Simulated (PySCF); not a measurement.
Intended: C$_{2}$H$_{5}$ClFIn, singlet, geometry from GFN2-xTB (such geometries of metal compounds can be far from the true shape) (all electrons, no relativity), CASSCF(2,3)/STO-3G run with PySCF.

Input for PySCF:
```python
from pyscf import gto, scf, mcscf
import numpy

mol = gto.Mole()
mol.atom = '''
    In   -0.029089    0.080032    0.054225
    F     1.410541    0.704748   -1.176340
    Cl   -0.872898    1.860969    1.285047
    C    -0.278401   -2.167686   -0.237118
    C     0.657283   -2.623922   -1.324050
    H    -1.328941   -2.309998   -0.482662
    H    -0.057258   -2.606683    0.733774
    H     1.692502   -2.400407   -1.067439
    H     0.429249   -2.131692   -2.269107
    H     0.560929   -3.702336   -1.463325
'''
mol.basis = 'sto-3g'
mol.charge = 0
mol.spin = 0
mol.verbose = 4
mol.build()

mf = scf.RHF(mol)
mf.kernel()
mc = mcscf.CASSCF(mf, 57, 2)
mc.fix_spin_(ss=0.0)
mc.kernel()
occ = numpy.linalg.eigvalsh(mc.fcisolver.make_rdm1(mc.ci, mc.ncas, mc.nelecas))[::-1]
ss = mc.fcisolver.spin_square(mc.ci, mc.ncas, mc.nelecas)[0]
print('natural occupations', occ.round(4), ' <S^2>', round(ss, 4))
```

Output, abridged:

```
method = RHF
initial guess = minao
damping factor = 0
level_shift factor = 0
DIIS = <class 'pyscf.scf.diis.CDIIS'>
diis_start_cycle = 1
diis_space = 8
diis_damp = 0
SCF conv_tol = 1e-09
SCF conv_tol_grad = None
SCF max_cycles = 50
direct_scf = True
direct_scf_tol = 1e-13
Set gradient conv threshold to 3.16228e-05
Initial guess from minao.
init E= -6297.41647752783
  HOMO = -0.529580045566957  LUMO = -0.284384868524624  gap/eV = 6.67210
cycle= 1 E= -6313.12674977406  delta_E= -15.7  |g|= 0.501  |ddm|= 3.54
  HOMO = -0.131619364057959  LUMO = 0.208238533559536  gap/eV = 9.24800
cycle= 2 E= -6313.28776591488  delta_E= -0.161  |g|= 0.213  |ddm|= 1.43
  HOMO = -0.267569986400661  LUMO = 0.216992269810246  gap/eV = 13.18561
cycle= 3 E= -6313.3064134622  delta_E= -0.0186  |g|= 0.0519  |ddm|= 0.364
  HOMO = -0.291226698372854  LUMO = 0.201704444538511  gap/eV = 13.41334
cycle= 4 E= -6313.30918775823  delta_E= -0.00277  |g|= 0.0157  |ddm|= 0.178
  HOMO = -0.289916964259655  LUMO = 0.200695743325079  gap/eV = 13.35025
cycle= 5 E= -6313.30946161607  delta_E= -0.000274  |g|= 0.00381  |ddm|= 0.0614
  HOMO = -0.290218507142859  LUMO = 0.200314423005861  gap/eV = 13.34808
cycle= 6 E= -6313.30947992181  delta_E= -1.83e-05  |g|= 0.00117  |ddm|= 0.0146
  HOMO = -0.290181088543667  LUMO = 0.200218172937932  gap/eV = 13.34444
cycle= 7 E= -6313.30948181211  delta_E= -1.89e-06  |g|= 0.000303  |ddm|= 0.00522
  HOMO = -0.290111082270804  LUMO = 0.200270336702276  gap/eV = 13.34396
cycle= 8 E= -6313.3094819253  delta_E= -1.13e-07  |g|= 5.61e-05  |ddm|= 0.00129
  HOMO = -0.290099854613699  LUMO = 0.200269431216077  gap/eV = 13.34363
cycle= 9 E= -6313.30948192888  delta_E= -3.59e-09  |g|= 1.4e-05  |ddm|= 0.000234
  HOMO = -0.290102334956135  LUMO = 0.20027165853105  gap/eV = 13.34376
cycle= 10 E= -6313.30948192903  delta_E= -1.47e-10  |g|= 3.86e-06  |ddm|= 3.98e-05
  HOMO = -0.290102245070733  LUMO = 0.200271314749703  gap/eV = 13.34374
Extra cycle  E= -6313.30948192904  delta_E= -5.46e-12  |g|= 1.83e-06  |ddm|= 1.02e-05
converged SCF energy = -6313.30948192904
Traceback (most recent call last):
  File "input.py", line 27, in <module>
  File "site-packages/pyscf/mcscf/mc1step.py", line 870, in kernel
  File "site-packages/pyscf/mcscf/casci.py", line 878, in check_sanity
AssertionError
```

Question: Find the mistake and give the fix.

Answer: The active space reaches past the basis. The run stops with an error: `AssertionError`. Mend: 3 orbitals.
```diff
 mf.kernel()
-mc = mcscf.CASSCF(mf, 57, 2)
+mc = mcscf.CASSCF(mf, 3, 2)
 mc.fix_spin_(ss=0.0)
```
The mended run converges to -6313.32754 Eh.
